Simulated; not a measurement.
Effect of the nuclear size on neutral einsteinium, [Rn] 5f11 7s2. Method: Dirac Kohn-Sham, LDA (Slater exchange, Perdew-Wang correlation), spin-unpolarised, spherical densities, finite nucleus; open shells are shared between the two j in proportion to 2j + 1; Fermi nuclear charge, rms radius 5.85 fm; computed with a radial shooting solver on a logarithmic mesh with Libxc functionals. The rms radius is varied about that value; shifts are against it.

rms radius (fm) = 4.7448: total energy shift (eV) -252; density at nucleus (e/bohr^3) 1.284e+07; 1s1/2 shift (meV) -95200; 2s1/2 shift (meV) -17400; 6s1/2 shift (meV) -58.1; 6p1/2 shift (meV) -0.127; 7s1/2 shift (meV) -2.61; 5f7/2 shift (meV) 8.17; 7p1/2 (empty) shift (meV) 1.69
rms radius (fm) = 5.5229: total energy shift (eV) -76.5; density at nucleus (e/bohr^3) 1.159e+07; 1s1/2 shift (meV) -28900; 2s1/2 shift (meV) -5260; 6s1/2 shift (meV) -17.6; 6p1/2 shift (meV) -0.044; 7s1/2 shift (meV) -0.791; 5f7/2 shift (meV) 2.48; 7p1/2 (empty) shift (meV) 0.512
rms radius (fm) = 5.8505: total energy shift (eV) 0; density at nucleus (e/bohr^3) 1.115e+07; 1s1/2 shift (meV) 0.000; 2s1/2 shift (meV) 0.000; 6s1/2 shift (meV) 0.000; 6p1/2 shift (meV) 0.000; 7s1/2 shift (meV) 0.000; 5f7/2 shift (meV) 0.000; 7p1/2 (empty) shift (meV) 0.000
rms radius (fm) = 6.2717: total energy shift (eV) 100; density at nucleus (e/bohr^3) 1.064e+07; 1s1/2 shift (meV) 38000; 2s1/2 shift (meV) 6910; 6s1/2 shift (meV) 23.1; 6p1/2 shift (meV) 0.065; 7s1/2 shift (meV) 1.04; 5f7/2 shift (meV) -3.26; 7p1/2 (empty) shift (meV) -0.671
rms radius (fm) = 6.6345: total energy shift (eV) 189; density at nucleus (e/bohr^3) 1.024e+07; 1s1/2 shift (meV) 71400; 2s1/2 shift (meV) 13000; 6s1/2 shift (meV) 43.5; 6p1/2 shift (meV) 0.128; 7s1/2 shift (meV) 1.95; 5f7/2 shift (meV) -6.12; 7p1/2 (empty) shift (meV) -1.26

Slopes of the eigenvalues against <r^2> in GHz/fm^2, as finite differences over the two radii next to the reference (eigenvalue slopes, not the field-shift constants of lines): 1s1/2 1830000, 2s1/2 333000, 6s1/2 1120, 6p1/2 2.98, 7s1/2 50.0, 5f7/2 -157, 7p1/2 (empty) -32.4.

Cost: 5 timed runs behind this took 0.17 s of wall time each, on one thread (processor not recorded).
